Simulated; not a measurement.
The einsteinium ion Es+, configuration [Rn] 5f11 7s1.

Calculated with a radial shooting solver on a logarithmic mesh with Libxc functionals: scalar-relativistic Kohn-Sham, B86b exchange with PBE correlation, spin-polarised, spherical densities, point nucleus; open shells are filled with parallel spins first (spin-orbit coupling, left out, can overturn this in heavy ions).

Energy parts (hartree):
| part | energy |
|---|---|
| total | -33832.8321 |
| kinetic | 41335.7406 |
| electron-nucleus | -87056.4162 |
| Hartree | 12430.2603 |
| exchange-correlation | -542.4168 |

Orbitals (lengths in bohr, moments of r in powers of bohr; r(90%) holds 90 % of the orbital's charge):
| orbital | occ. | eigenvalue (hartree) | r(90%) | <r^2> | <r> |
|---|---|---|---|---|---|
| 1s up | 1 | -5122.589 | 0.0227 | 0.0002102 | 0.01216 |
| 1s down | 1 | -5122.589 | 0.0227 | 0.0002102 | 0.01216 |
| 2s up | 1 | -985.9007 | 0.0801 | 0.003112 | 0.05104 |
| 2s down | 1 | -985.9001 | 0.0801 | 0.003112 | 0.05104 |
| 2p up | 3 | -794.0936 | 0.0799 | 0.002917 | 0.04873 |
| 2p down | 3 | -794.0930 | 0.0799 | 0.002917 | 0.04873 |
| 3s up | 1 | -254.7727 | 0.194 | 0.01999 | 0.1320 |
| 3s down | 1 | -254.7580 | 0.194 | 0.01998 | 0.1320 |
| 3p up | 3 | -202.4930 | 0.207 | 0.02219 | 0.1382 |
| 3p down | 3 | -202.4773 | 0.207 | 0.02219 | 0.1382 |
| 3d up | 5 | -162.6139 | 0.195 | 0.01861 | 0.1262 |
| 3d down | 5 | -162.6015 | 0.195 | 0.01861 | 0.1262 |
| 4s up | 1 | -67.75986 | 0.405 | 0.09080 | 0.2837 |
| 4s down | 1 | -67.75044 | 0.405 | 0.09081 | 0.2837 |
| 4p up | 3 | -50.76041 | 0.446 | 0.1086 | 0.3093 |
| 4p down | 3 | -50.75275 | 0.446 | 0.1086 | 0.3093 |
| 4d up | 5 | -35.57067 | 0.472 | 0.1175 | 0.3197 |
| 4d down | 5 | -35.56204 | 0.471 | 0.1174 | 0.3197 |
| 4f up | 7 | -20.11390 | 0.476 | 0.1117 | 0.3101 |
| 4f down | 7 | -20.09991 | 0.476 | 0.1117 | 0.3100 |
| 5s up | 1 | -15.68632 | 0.813 | 0.3727 | 0.5775 |
| 5s down | 1 | -15.64238 | 0.812 | 0.3720 | 0.5769 |
| 5p up | 3 | -10.27087 | 0.930 | 0.4819 | 0.6554 |
| 5p down | 3 | -10.21429 | 0.929 | 0.4809 | 0.6546 |
| 5d up | 5 | -5.10701 | 1.10 | 0.6529 | 0.7583 |
| 5d down | 5 | -5.04089 | 1.10 | 0.6518 | 0.7575 |
| 5f up | 7 | -0.44172 | 1.86 | 1.642 | 1.147 |
| 5f down | 4 | -0.37712 | 1.89 | 1.693 | 1.161 |
| 6s up | 1 | -2.41184 | 1.81 | 1.814 | 1.273 |
| 6s down | 1 | -2.35241 | 1.82 | 1.827 | 1.278 |
| 6p up | 3 | -1.16924 | 2.37 | 2.990 | 1.627 |
| 6p down | 3 | -1.12347 | 2.38 | 3.017 | 1.634 |
| 7s up | 1 | -0.36294 | 5.08 | 13.75 | 3.499 |
| 7s down | 0 | -0.32384 | 5.07 | 13.76 | 3.499 |

The highest occupied level is 7s up at -9.876 eV. Summed over all electrons, <r^2> = 67.79 bohr^2, which gives a Langevin (diamagnetic) susceptibility term of -53.7 x 10^-6 cm^3/mol. Spin moment in Bohr magnetons: 4. The density falls to 0.001 e/bohr^3 at r = 4.36 bohr.

Run time: the calculation behind this took 0.4 s (wall time) on one thread of Arm Neoverse V2. The host was shared with other jobs.
